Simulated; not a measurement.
The numbers below are computed, except where a source is named.
Q: All-electron atom: Cn35+ in [Xe] 4f14 5d(3/2: 3, 5/2: 6) (not the ground configuration). Level of theory: Dirac Kohn-Sham, PBE, spin-unpolarised, spherical densities, finite nucleus; Fermi nuclear charge, rms radius 6.07 fm (estimated from 0.836 A^(1/3) + 0.57 fm) (a radial shooting solver on a logarithmic mesh with Libxc functionals).

Spin-orbit splittings of the eigenvalues, e(l+1/2) - e(l-1/2), with zeta = 2 splitting/(2l+1) and mean radii in bohr:

shell  occ.  splitting (eV)  zeta (eV)  <r> j=l-1/2  <r> j=l+1/2
2p        6               ?          ?      0.03121      0.04461
3p        6            2624       1749      0.09856       0.1223
3d       10           448.6      179.4       0.1043       0.1107
4p        6           756.4      504.2       0.2234       0.2661
4d       10           123.3      49.30       0.2569       0.2681
4f       14           36.79      10.51       0.2462       0.2514
5p        6           241.0      160.7       0.4434       0.5118
5d        9           38.53      15.41       0.5252       0.5423

Estimate the 2p splitting.

A: 10840 eV (zeta = 7227 eV).

Run time: the run behind this took 0.13 s of wall time on one thread (processor not recorded).
